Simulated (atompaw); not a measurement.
# PBE PAW (atompaw) dataset for Pa, scalar-relativistic all-electron reference.

atompaw 4.2.0.5 input, output lines left out:

```
Pa 91
GGA-PBE scalarrelativistic loggrid 2001 logderivrange -6 5 276
7 7 6 5 0 0
7 0 0
7 1 0
6 2 1
5 3 2
0 0 0
c
c
c
c
c
v
v
c
c
c
c
v
v
c
c
c
v
c
v
3
2.16 1.66 1.66 1.42
n
n
y
-0.45
n
y
-0.15
n
custom polynom2 7 10 vanderbiltortho sinc
bessel
1.46
2.16
1.78
2.16
2.16
2.16
1.10
2.16
```

Poles of the logarithmic derivatives, all-electron (AE) and pseudo (PS). s: poles at -3.3 (AE) and -3.3, 3.6 (PS) Ry. p: poles at -0.6 (AE) and -0.6 (PS) Ry. d: poles at 3.2 (AE) and 2.5, 4.6 (PS) Ry. f: poles at -0.4 (AE) and -0.4, 3.1 (PS) Ry. Test radius 2.16 bohr.

- Lowest eigenvalue of the overlap operator: 0.03 (s channel)
- Overlap eigenvalues printed by atompaw (projector basis): 0.103, 0.112, 0.843, 0.946, 11.9, 230, 4.22e+03, 1.15e+05
- Share of each valence orbital outside the PAW sphere: 6s 9 %, 7s 92 %, 6p 27 %, 7p 94 %, 6d 72 %, 5f 17 %

A Bessel basis up to 400 Ry misses an occupied level by 0.31 Ry, so cutoffs and ghosts were not judged.

Time and hardware: the atompaw run behind this took 18 s of wall time on one thread (processor not recorded).
